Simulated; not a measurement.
```yaml
crystal:
  periodic: [false, false, false]
  atoms:
    - {symbol: F, position_ang: [-0.490428, -1.915193, 0.586951]}
    - {symbol: C, position_ang: [-0.265036, -0.669754, 0.253567]}
    - {symbol: C, position_ang: [0.756454, 0.097920, -0.254465]}
    - {symbol: B, position_ang: [-0.523966, 0.742469, 0.026569]}
    - {symbol: H, position_ang: [1.787942, -0.020253, -0.613528]}
    - {symbol: H, position_ang: [-1.240193, 1.700651, 0.036319]}
basis:
  gaussian: {orbitals: STO-3G}
total_charge: 1
magnetization: {spin_polarized: true, initial_magnetization: 5}
hamiltonian: {xc: {name: HSE06}, dispersion: d4}
accuracy: high
```

```sh
$ dft run in.yaml --threads 2 --pin off --events-out ev --progress --plain --max-ram 4352MiB
```

Shortened log:

```
Functional definition: HSE06
421 factors; integrals over basis functions are off by at most 4.0e-8 eV
59 factors; integrals over basis functions are off by at most 4.1e-10 eV
mean field evaluation 1: about -5395.0796 eV, gradient 7.8e0 eV
mean field evaluation 2: about -5394.8101 eV, gradient 1.2e1 eV
mean field evaluation 4: about -5395.8162 eV, gradient 1.0e0 eV
mean field evaluation 8: about -5395.8070 eV, gradient 7.0e-2 eV
mean field evaluation 16: about -5395.8070 eV, gradient 9.5e-6 eV
mean field -5395.80702114 eV, -198.2922506176 hartree, gradient 3.2e-8 eV, S^2 8.755765; 0 other end points of the search recorded, 0 dependent functions left out
reference -5395.80702291 eV, -198.2922506827 hartree; 16, 11 occupied and 6, 11 virtual orbitals, 421 factors
Total energy: -5395.85755473 eV, -198.2941076927 hartree
```

Q: What is wrong with this run?

A: The spin is set far too high for this molecule. The run converged. The result belongs to that input, not to the molecule as meant.

HSE06 is defined as in plane-wave codes.
